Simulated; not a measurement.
Reactions of hexamethyldisiloxane (`C[Si](C)(C)O[Si](C)(C)C`).

Isolated molecules relaxed with PBE0-D4/def2-TZVP; ΔE leaves out vibrations. CCSD(T)/CBS is the MP2 limit (def2-TZVPP, def2-QZVPP) plus CCSD(T) − MP2 in def2-TZVPP, frozen cores. This one scheme is used for every species, atoms too. For atomizations the MP2-based limit and the directly extrapolated one differ by several kJ/mol either way, and by 10 to 25 for some Ge, Se and Sn compounds, so smaller differences from it don't rank the levels. DFT in def2-TZVPP. No spin–orbit coupling; open shells (•) take unrestricted orbitals. Spin–orbit coupling would lower the free atoms: a little for C, O, Si. def2 core potentials past Kr. For In, Li, Se outer-core shells are correlated without core-valence functions, so the limit isn't a true one: a few kJ/mol of doubt a bond, and 10 to 20 or more in all where bonds break to atoms. Scalar relativity is left out up to krypton. One conformer a species, not always the lowest.

```
                                                                                         reaction  CCSD(T)/CBS(def2) (kJ/mol)
                            hexamethyldisiloxane + HCl → chlorotrimethylsilane + trimethylsilanol                          11
                                   hexamethyldisiloxane + H₂ → trimethylsilane + trimethylsilanol                           ?
                                 hexamethyldisiloxane + `NN` → `C[Si](C)(C)NN` + trimethylsilanol                          77
                                   hexamethyldisiloxane + H–F → `C[Si](C)(C)F` + trimethylsilanol                           ?
hexamethyldisiloxane + `Cl[Si](Cl)(Cl)[SeH]` → `C[Si](C)(C)[Se][Si](Cl)(Cl)Cl` + trimethylsilanol                           ?
                                                 hexamethyldisiloxane → 6 C• + 18 H• + O• + 2 Si•                       10611
                      hexamethyldisiloxane + `[Li][OH]` → `[Li][O][Si](C)(C)C` + trimethylsilanol                         -11
  hexamethyldisiloxane + `[OH][In]([Cl])[Cl]` → `C[Si](C)(C)[O][In]([Cl])[Cl]` + trimethylsilanol                           3
                                   hexamethyldisiloxane + NH₃ → `C[Si](C)(C)N` + trimethylsilanol                          76
                                 hexamethyldisiloxane + H₂O → trimethylsilanol + trimethylsilanol                          28
```

Fill in the missing values. (Best estimate.)

The program gave: hexamethyldisiloxane + H₂ → trimethylsilane + trimethylsilanol: +109.3 kJ/mol; hexamethyldisiloxane + H–F → `C[Si](C)(C)F` + trimethylsilanol: -22.8 kJ/mol; hexamethyldisiloxane + `Cl[Si](Cl)(Cl)[SeH]` → `C[Si](C)(C)[Se][Si](Cl)(Cl)Cl` + trimethylsilanol: +34.8 kJ/mol.

Largest T1 diagnostic: 0.014, for `[OH][In]([Cl])[Cl]`.

Wall times of runs on species here (2 to 27 atoms): CCSD(T)/def2-QZVPP single point (7 runs), 0.15 s to 3.7 min each on 2 threads; PBE0-D4/def2-TZVP relaxation (19 runs), 0.15 to 43 s each on 2 to 8 threads, plus one NVIDIA H100 GPU for 5 of the runs; MP2/def2-QZVPP single point (11 runs), 6.5 to 41 s each on 2 to 8 threads, plus one NVIDIA H100 GPU for 5 of the runs; PBE0-D4/def2-TZVP vibrational analysis (15 runs), 0.15 s to 4.7 min each on 2 to 8 threads, plus one NVIDIA H100 GPU for 2 of the runs. They ran on various AMD EPYC, Arm Neoverse and Intel Xeon processors (where recorded). Some hosts and some GPUs were shared, so the times are rough. The program was a development build.
